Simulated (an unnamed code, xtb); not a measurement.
Species: MnI (charge 0, septet). SMILES: [Mn][I]

Atoms: Mn1, I2. Bonds: Mn1-I2.

Optimised bond lengths (Å) and angles (degrees) at several levels: GFN-FF with xtb; GFN1-xTB with xtb; r2SCAN/def2-TZVP with the unnamed code; B3LYP-D3(BJ)/def2-TZVP with the unnamed code; PBE0/def2-TZVP with the unnamed code; wB97X-V/def2-TZVP with the unnamed code; MP2/def2-TZVP with the unnamed code.

```json
[
 {"coordinate": "Mn1-I2", "GFN-FF": "2.366", "GFN1-xTB": "2.513", "r2SCAN/def2-TZVP": "2.591", "B3LYP-D3(BJ)/def2-TZVP": "2.623", "PBE0/def2-TZVP": "2.602", "wB97X-V/def2-TZVP": "2.596", "MP2/def2-TZVP": "2.648"}
]
```
